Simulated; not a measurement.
All-electron atom: Pb XXIX in [Kr] 4d10 4f8. Method: Dirac Kohn-Sham, LDA (Slater exchange, Perdew-Wang correlation), spin-unpolarised, spherical densities, point nucleus; open shells are shared between the two j in proportion to 2j + 1; computed with a radial shooting solver on a logarithmic mesh with Libxc functionals.

Unscreened Slater integrals over Kohn-Sham orbitals (hartree). Large and small components are both included.

\begin{tabular}{lr}
integral & value \\ \hline
F0(4f7/2,4f7/2) & 2.2908 \\
F2(4f7/2,4f7/2) & 1.1991 \\
F4(4f7/2,4f7/2) & 0.77873 \\
F6(4f7/2,4f7/2) & 0.56847 \\
F0(4f7/2,4f5/2) & 2.3021 \\
F2(4f7/2,4f5/2) & 1.2035 \\
F4(4f7/2,4f5/2) & 0.78123 \\
G2(4f7/2,4f5/2) & 1.1951 \\
G4(4f7/2,4f5/2) & 0.77599 \\
G6(4f7/2,4f5/2) & 0.56644 \\
F0(4f7/2,4d5/2) & 2.2274 \\
F2(4f7/2,4d5/2) & 1.1140 \\
F4(4f7/2,4d5/2) & 0.72409 \\
G1(4f7/2,4d5/2) & 1.2004 \\
G3(4f7/2,4d5/2) & 0.80762 \\
G5(4f7/2,4d5/2) & 0.58720 \\
F0(4f7/2,4d3/2) & 2.2535 \\
F2(4f7/2,4d3/2) & 1.1307 \\
G3(4f7/2,4d3/2) & 0.82422 \\
G5(4f7/2,4d3/2) & 0.59797 \\
F0(4f5/2,4f5/2) & 2.3137 \\
F2(4f5/2,4f5/2) & 1.2082 \\
F4(4f5/2,4f5/2) & 0.78396 \\
F0(4f5/2,4d5/2) & 2.2375 \\
F2(4f5/2,4d5/2) & 1.1149 \\
F4(4f5/2,4d5/2) & 0.72336 \\
G1(4f5/2,4d5/2) & 1.1925 \\
G3(4f5/2,4d5/2) & 0.80268 \\
G5(4f5/2,4d5/2) & 0.58368 \\
F0(4f5/2,4d3/2) & 2.2640 \\
F2(4f5/2,4d3/2) & 1.1321 \\
G1(4f5/2,4d3/2) & 1.2332 \\
G3(4f5/2,4d3/2) & 0.82583 \\
F0(4d5/2,4d5/2) & 2.2004 \\
F2(4d5/2,4d5/2) & 1.1235 \\
F4(4d5/2,4d5/2) & 0.76044 \\
F0(4d5/2,4d3/2) & 2.2243 \\
F2(4d5/2,4d3/2) & 1.1332 \\
G2(4d5/2,4d3/2) & 1.1273 \\
G4(4d5/2,4d3/2) & 0.76318 \\
F0(4d3/2,4d3/2) & 2.2493 \\
F2(4d3/2,4d3/2) & 1.1448 \\
\end{tabular}

The calculation behind this took 0.14 s of wall time on one thread (processor not recorded).
